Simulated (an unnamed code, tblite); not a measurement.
Cost and result up the ladder for `CCCCCCCCCCCCCC` (44 atoms). The state is a singlet with charge 0. Geometry: PBE-D4/def2-SVP.

The unnamed code on 2 threads of AMD EPYC 7R13 on a shared host and a share (18 GiB) of an NVIDIA H100 80GB HBM3; xTB runs through tblite. Times are rough, summed over both states, and most runs start from the orbitals of an earlier one. PBE0-D4/def2-TZVP serves as the yardstick here, not as an exact answer. The other state is a triplet.

The xTB rows come from tblite. Single mean-field runs in def2-TZVP are fitted with def2-universal-jkfit. HOMO above LUMO, or a gap near zero within one spin, warns that the state may not be the lowest or that an electron is smeared out.

xTB has no spin-polarisation term.

```tsv
level	functions	wall time
GFN2-xTB	86	-
GFN1-xTB	116	-
PBE0-D4/def2-TZVP	614	20 s
PBE-D4/def2-TZVP (with forces)	614	21 s
```

(1) Estimate what each level gives for the vertical triplet (eV).

## Answers

(1) 
| level | vertical triplet (eV) | difference from PBE0-D4/def2-TZVP (eV) | remarks |
| --- | --- | --- | --- |
| GFN2-xTB | 12.25 | 3.93 | – |
| GFN1-xTB | 8.73 | 0.41 | – |
| PBE0-D4/def2-TZVP | 8.33 | 0.00 | – |
| PBE-D4/def2-TZVP (with forces) | 7.40 | -0.92 | gap within one spin near zero (triplet) |
